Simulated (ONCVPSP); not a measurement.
**Building the ONCV potential for potassium (K) (BLYP, scalar-relativistic).**

K (Z = 19), optimised norm-conserving Vanderbilt (ONCV), made with ONCVPSP 4.0.1 (BLYP, scalar-relativistic). Core [Ne], reference 3s2 3p6 4s1. Waves: 3s+4s: rc 2.30 bohr, ncon 5, nbas 9, qcut 4.4 1/bohr, 3 projectors, debl 1.4 Ha; 3p: rc 1.95 bohr, ncon 4, nbas 7, qcut 5.6 1/bohr, 2 projectors, debl 2.5 Ha; d scattering state at 0.26 Ha: rc 2.25 bohr, ncon 4, nbas 7, qcut 4.9 1/bohr, 3 projectors, debl 2.4 Ha. Local part: polynomial inside 1.40 bohr (lpopt 5, dvloc0 1 Ha). Core correction: Teter function fitted to the true core (icmod 2), fcfact 0.6.

All-electron outer shells of the reference configuration (BLYP, scalar-relativistic, ld1.x):

```csv
shell,level (eV),outermost node (bohr),outermost maximum (bohr)
2p,-280.17,–,0.26
3s,-35.06,0.48,1.07
3p,-18.57,0.45,1.15
4s,-2.24,1.59,3.98
```

Task: Does the generator finish with these settings?

Result: Yes, a potential is produced and its reference levels are reproduced.

Task: Estimate the cutoffs (Ha) at which the residual kinetic energy of the hardest occupied pseudo-wave falls to 1 and 0.1 mHa per electron.

Result: 12 Ha and 14 Ha. The cutoffs count occupied waves only; projector 2 of the d channel, the hardest unoccupied one, needs 42 Ha at the loose tolerance.

Task: Does the potential have ghost states?

Result: No bound ghost flagged; no localised positive-energy state flagged.

Task: Which valence shell sets the plane-wave cutoff?

Result: 3p: 12 Ha for 1 mHa per electron, against 4 Ha for 3s.

Task: Tests: 3s2 3p6 4s0; 3s2 3p6 4s0.5; 3s2 3p6 4s0 4p1; 3s2 3p5 4s1. Which has the largest error in its energy relative to the reference configuration, and how large is it?

Result: 3s2 3p5 4s1, with +14 meV (all-electron minus pseudo) on +24.71 eV.

Timing: the ONCVPSP run behind this needed 5.1 s of wall time on one thread (processor not recorded).
